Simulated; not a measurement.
Lr XVII, configuration [Hg] 5f6 7d1 (not the ground configuration). Method: Dirac Kohn-Sham, PBE, spin-unpolarised, spherical densities, finite nucleus; open shells fill j = l - 1/2 first; Fermi nuclear charge, rms radius 5.95 fm (estimated from 0.836 A^(1/3) + 0.57 fm); computed with a radial shooting solver on a logarithmic mesh with Libxc functionals.

Radial electron density D(r) = 4 pi r^2 rho(r):

r (bohr)  D(r) (e/bohr)
0.002218          98.28
0.002982          124.3
0.004042          149.7
0.005477          167.7
0.007423          172.2
0.009981          162.9
0.01353           149.8
0.01833           152.6
0.02484           179.8
0.0334            204.1
0.04527           191.3
0.06135           168.0
0.08315           190.7
0.1118            198.7
0.1515            145.4
0.2053            143.8
0.2783            143.7
0.3741            79.16
0.5071            55.60
0.6872            45.73
0.9314            20.65
1.252             5.064
1.697            0.5968
2.3              0.7857
3.117            0.1879
4.191          0.004822

D(r) has 5 maxima, at r = 0.00696, 0.0356, 0.101, 0.243, 2.23 bohr, and minima at 0.0153, 0.0623, 0.175, 1.77 bohr, inside which lie 2.14, 10.73, 30.22, 86.17 electrons.

Time and hardware: the calculation behind this took 0.17 s of wall time on one thread (processor not recorded).
